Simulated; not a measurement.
The same substitution along the group Mg, Zn, Cd.

Computed with an electronic-structure code on PBE0-D4/def2-TZVP structures; ΔE is electronic, products minus reactants. CCSD(T)/CBS adds triple-zeta CCSD(T) − MP2 to the extrapolated MP2 energy (def2 sets, frozen cores). Functionals use def2-TZVPP. B3LYP here is the variant with VWN-RPA as its local correlation; programs differ in this. Elements past krypton have def2 core potentials. For Cd, Ge, Mg outer-core shells are correlated without core-valence functions, which leaves a few kJ/mol of doubt a bond. Scalar relativity is left out up to krypton. Each species was taken in one conformer, which may not be the lowest.

| reaction | r2SCAN-D4 (eV) | B3LYP-D4 (eV) | B2PLYP (eV) |
| --- | --- | --- | --- |
| `C[CH2][Mg][CH2]C` + `C[NH][GeH]([OH])[Cl]` → `C[NH][GeH]([Cl])[O]C` + `C[CH2][Mg][CH3]` | 0.29 | 0.25 | 0.30 |
| `C[CH2][Zn][CH2]C` + `C[NH][GeH]([OH])[Cl]` → `C[NH][GeH]([Cl])[O]C` + `C[CH2][Zn][CH3]` | 0.35 | 0.30 | 0.34 |
| `C[CH2][Cd][CH2]C` + `C[NH][GeH]([OH])[Cl]` → `C[NH][GeH]([Cl])[O]C` + `C[CH2][Cd][CH3]` | 0.37 | 0.32 | 0.36 |

**Question.** Give the CCSD(T)/CBS values in the same order. (Estimate.)

**Answer.** The program gave: 0.33, 0.38, 0.39 eV.

Largest T1 diagnostic: 0.013, for `C[CH2][Zn][CH3]`.

Wall-clock times of runs on species here: PBE0-D4/def2-TZVP vibrational analysis (6 runs), 86 s to 3.1 min each. They ran on 2 to 4 threads of various AMD EPYC and Arm Neoverse processors, plus one NVIDIA H100 GPU for 4 of the runs. Shared hosts and GPUs; development build.
